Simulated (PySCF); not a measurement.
**`C[S](C)->[Cu][SH]`, C₂H₇CuS₂**

Geometry:
```json
{"atom": "Cu1", "x (Å)": "-0.823", "y (Å)": "-0.411", "z (Å)": "-1.485"}
{"atom": "S2", "x (Å)": "-0.684", "y (Å)": "-0.354", "z (Å)": "0.722"}
{"atom": "C3", "x (Å)": "-0.281", "y (Å)": "1.402", "z (Å)": "1.005"}
{"atom": "C4", "x (Å)": "0.972", "y (Å)": "-1.068", "z (Å)": "0.989"}
{"atom": "H5", "x (Å)": "0.509", "y (Å)": "1.716", "z (Å)": "0.330"}
{"atom": "H6", "x (Å)": "0.022", "y (Å)": "1.523", "z (Å)": "2.042"}
{"atom": "H7", "x (Å)": "-1.184", "y (Å)": "1.973", "z (Å)": "0.813"}
{"atom": "H8", "x (Å)": "1.690", "y (Å)": "-0.608", "z (Å)": "0.316"}
{"atom": "H9", "x (Å)": "1.254", "y (Å)": "-0.907", "z (Å)": "2.026"}
{"atom": "H10", "x (Å)": "0.900", "y (Å)": "-2.132", "z (Å)": "0.785"}
{"atom": "S11", "x (Å)": "-0.610", "y (Å)": "-0.287", "z (Å)": "-3.619"}
{"atom": "H12", "x (Å)": "-1.766", "y (Å)": "-0.848", "z (Å)": "-3.923"}
```

Computed with PySCF 2.14.0, GIAO KT3/def2-SVP (def2-TZVP on Cu) magnetisability, rotational g tensor and spin-rotation constants, non-relativistic, gas phase. Geometry: GFN2-xTB.

(1) Give the nuclear spin-rotation constants along the inertial axes (H = +C I·J) beside the isotropic shieldings.

## Answers

(1) Rotational constants 5.3238, 1.0008, 0.9397 GHz. A star marks the isotopologue with that one atom substituted, in its own axes.
| atom | isotope | Caa (kHz) | Cbb (kHz) | Ccc (kHz) | mean (kHz) | σ (ppm) |
| --- | --- | --- | --- | --- | --- | --- |
| Cu1 | 63Cu | 2.541 | 3.038 | 3.045 | 2.875 | 1012.1 |
| H5 | 1H | -0.463 | -0.103 | 0.004 | -0.188 | 29.2 |
| H6 | 1H | 0.127 | -0.107 | -0.105 | -0.028 | 29.6 |
| H7 | 1H | -0.577 | -0.006 | -0.076 | -0.219 | 29.6 |
| H8 | 1H | -0.464 | -0.103 | 0.004 | -0.188 | 29.2 |
| H9 | 1H | 0.128 | -0.107 | -0.105 | -0.028 | 29.6 |
| H10 | 1H | -0.577 | -0.006 | -0.076 | -0.219 | 29.6 |
| H12 | 1H | -0.604 | -0.130 | -0.017 | -0.250 | 33.7 |
| S2 | 33S* | 1.260 | 0.138 | 0.198 | 0.532 | 632.2 |
| C3 | 13C* | 0.806 | 0.130 | 0.133 | 0.356 | 167.4 |
| S11 | 33S* | 0.501 | 0.113 | 0.086 | 0.233 | 839.2 |

For the geometry as given, no vibrational averaging.

Timing: the PySCF run behind this (12 atoms in its input) took 41 s of wall time on one thread of Arm Neoverse N1, with a peak memory of 1.1 GiB. The host was shared with other jobs, which can slow a run.
